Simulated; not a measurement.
Isolated molecules relaxed with PBE0-D4/def2-TZVP; ΔE leaves out vibrations. CCSD(T)/CBS adds triple-zeta CCSD(T) − MP2 to the extrapolated MP2 energy (def2 sets, frozen cores). This one scheme is used for every species. DFT in def2-TZVPP. Elements past krypton have def2 core potentials. For In outer-core shells are correlated without core-valence functions, which leaves a few kJ/mol of doubt a bond. Each species was taken in one conformer, which may not be the lowest.

`C[O][In]([CH3])[F]` + H–F → `[CH3][In]([F])[F]` + CH₃OH  (ligand exchange at the In–O bond)

```json
{"level": "B97M-V", "ΔE (kJ/mol)": "-42.0", "difference from CCSD(T)/CBS": "-14.1"}
{"level": "PBE0-D4", "ΔE (kJ/mol)": "-36.0", "difference from CCSD(T)/CBS": "-8.1"}
{"level": "r2SCANh-D4", "ΔE (kJ/mol)": "-37.6", "difference from CCSD(T)/CBS": "-9.7"}
{"level": "r2SCAN0-D4", "ΔE (kJ/mol)": "-37.4", "difference from CCSD(T)/CBS": "-9.5"}
{"level": "BHLYP-D4", "ΔE (kJ/mol)": "-39.0", "difference from CCSD(T)/CBS": "-11.1"}
{"level": "ωB97X-V", "ΔE (kJ/mol)": "-39.8", "difference from CCSD(T)/CBS": "-11.9"}
{"level": "PBE-QIDH", "ΔE (kJ/mol)": "-33.4", "difference from CCSD(T)/CBS": "-5.5"}
{"level": "PBE", "ΔE (kJ/mol)": "-39.3", "difference from CCSD(T)/CBS": "-11.4"}
{"level": "r2SCAN", "ΔE (kJ/mol)": "-39.0", "difference from CCSD(T)/CBS": "-11.1"}
{"level": "r2SCANh", "ΔE (kJ/mol)": "-38.8", "difference from CCSD(T)/CBS": "-10.9"}
{"level": "r2SCAN0", "ΔE (kJ/mol)": "-38.7", "difference from CCSD(T)/CBS": "-10.8"}
{"level": "MP2/def2-TZVPP", "ΔE (kJ/mol)": "-24.6", "difference from CCSD(T)/CBS": "3.3"}
{"level": "HF/def2-QZVPP", "ΔE (kJ/mol)": "-52.4", "difference from CCSD(T)/CBS": "-24.5"}
{"level": "SCS-MP2/def2-QZVPP", "ΔE (kJ/mol)": "-30.5", "difference from CCSD(T)/CBS": "-2.6"}
{"level": "HF/CBS(def2)", "ΔE (kJ/mol)": "-52.5", "difference from CCSD(T)/CBS": "-24.6"}
{"level": "MP2/CBS(def2)", "ΔE (kJ/mol)": "-24.2", "difference from CCSD(T)/CBS": "3.7"}
{"level": "CCSD(T)/CBS", "ΔE (kJ/mol)": "-27.9", "difference from CCSD(T)/CBS": "0"}
```

Largest T1 diagnostic among the species: 0.016.

Leaving LDA and LC-ωPBE aside and taking each functional with its dispersion term where it has one, the values spread over 8.6 kJ/mol, from B97M-V to PBE-QIDH. LDA lies +11.6 kJ/mol from PBE without D4. The D4 term adds +6.2 kJ/mol with B3LYP and +3.5 kJ/mol with PBE0; it sums over pairs of atoms, weighted by their polarisabilities, and B3LYP, whose exchange is more repulsive, gets the larger term. At CCSD(T), def2-SVP lies −10.0 kJ/mol from the extrapolated value and def2-TZVPP −0.3 kJ/mol.

B3LYP here is the variant with VWN-RPA as its local correlation; programs differ in this.

CCSD(T)/CBS has its own doubt, a few kJ/mol and more with outer-core shells, so smaller differences from it don't rank the levels.

Wall-clock times of runs on species here (2 to 11 atoms): PBE0-D4/def2-TZVPP single point (4 runs), 0.15 to 3.1 s each on 2 to 4 threads; BHLYP-D4/def2-TZVPP single point (4 runs), 0.2 to 3 s each on 2 to 4 threads; r2SCAN0-D4/def2-TZVPP single point (4 runs), 0.45 to 5 s each on 2 to 4 threads; B97M-V/def2-TZVPP single point (4 runs), 0.45 to 11 s each on 2 to 4 threads; CCSD(T)/def2-TZVPP single point (4 runs), 0.25 s to 5.6 min each on 2 to 4 threads; CCSD(T)/def2-QZVPP single point (2 runs), 0.75 to 87 s each on 2 threads. They ran on Arm Neoverse V1 or Arm Neoverse V2 (where recorded). Some hosts were shared with other jobs. The program was a development build.
